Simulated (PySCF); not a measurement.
# Trend along the halogens: MI molecules

PBE0 with triple-zeta basis sets in PySCF, for the lowest determinant that a PBE0 search found; no spin–orbit coupling. De refers to high-spin ground-configuration atoms. A positive dipole means M(−)I(+).

```csv
M,basis,state (unpaired electrons),Re (Å),ωe (cm⁻¹),De (eV),μ (D)
F,def2-TZVPP,singlet (closed shell),1.904,636,2.86,1.91
Cl,def2-TZVPP,singlet (closed shell),2.312,401,2.40,1.13
Br,x2c-TZVPPall,singlet (closed shell),2.464,280,2.17,0.63
I,x2c-TZVPPall,singlet (closed shell),2.663,225,2.01,n/a
At,def2-TZVPP,singlet (closed shell),2.746,195,1.94,-0.67
```

Problem. By what factor does the bond length vary along the series?

Solution. At PBE0 it runs from 1.904 Å (IF) to 2.746 Å (AtI), a factor of 1.44.

The rows differ in basis set, which adds steps of its own.

Relativity is treated differently too: F scalar-relativistic core potentials; Cl scalar-relativistic core potentials; Br spin-free X2C; I spin-free X2C; At scalar-relativistic core potentials.

Down a group bonds as a rule get longer and wavenumbers fall, partly through the reduced mass; this series shows no clear exception.

Spin–orbit coupling is left out, which matters for elements this heavy, above all for dissociation energies.
